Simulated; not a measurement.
`C[S][Zn][NH2]` + HBr → `[NH2][Zn][Br]` + CH₃SH at 700 K and 1 bar (ligand exchange at a Zn–S bond).

Isolated molecules relaxed with PBE0-D4/def2-TZVP; ΔE leaves out vibrations. CBS: MP2 limit from def2 TZ/QZ plus the TZ coupled-cluster correction, frozen cores. This one scheme is used for every species. For Br outer-core shells are correlated without core-valence functions, which leaves a few kJ/mol of doubt a bond. Scalar relativity is left out up to krypton. Each species was taken in one conformer, which may not be the lowest.

| species | CCSD(T)/CBS energy (Eh) | H − E (kJ/mol) | S (J/(mol·K)) |
| --- | --- | --- | --- |
| `C[S][Zn][NH2]` | -2271.95901 | 238.9 | 458.9 |
| HBr | -2573.91920 | 36.5 | 223.7 |
| `[NH2][Zn][Br]` | -4407.67573 | 114.2 | 373.5 |
| CH₃SH | -438.22835 | 160.2 | 309.0 |

H − E and S are ideal-gas, rigid-rotor, harmonic terms from PBE0-D4/def2-TZVP, for one conformer and one mirror image of each species. 1 Eh = 2625.50 kJ/mol, R = 8.31446 J/(mol·K).

**Question.** By hand: ΔE, ΔH, ΔS and ΔG.

**Answer.** ΔE = (-4407.67573) + (-438.22835) − (-2271.95901) − (-2573.91920) = -0.02587 Eh = -67.9 kJ/mol. Δ(H − E) = 114.2 + 160.2 − 238.9 − 36.5 = -1.0, so ΔH = -68.9 kJ/mol. ΔS = 373.5 + 309.0 − 458.9 − 223.7 = -0.1 J/(mol·K). ΔG = -68.9 − 700 × (-0.1)/1000 = -68.8 kJ/mol.

**Question.** By hand: the equilibrium constant, and the temperature at which ΔG would vanish if ΔH and ΔS stayed fixed.

**Answer.** log₁₀ K = −ΔG/(RT ln 10) = 5.1. ΔG = 0 at ΔH/ΔS = 689000 K, far beyond where these terms or the molecules hold.

The number of gas molecules stays the same, so ΔS is small and ΔH decides. A doubt of 5 kJ/mol in ΔE shifts log₁₀ K by 0.4 here. Other conformers and mirror images would add mixing entropy, several J/(mol·K) or more a flexible species. These are equilibria of isolated gas molecules and say nothing of rates. Largest T1 diagnostic: 0.014 (customary marks: 0.02 for closed shells, 0.045 for open ones).

Wall-clock times of runs on species here (2 to 9 atoms): PBE0-D4/def2-TZVP relaxation (4 runs), 2.5 to 47 s each; PBE0-D4/def2-TZVP vibrational analysis (4 runs), 3.5 s to 2 min each. They ran on 2 to 4 threads of various AMD EPYC, Arm Neoverse and Intel Xeon processors (where recorded). Some hosts were shared, so the times are rough. The program was a development build.
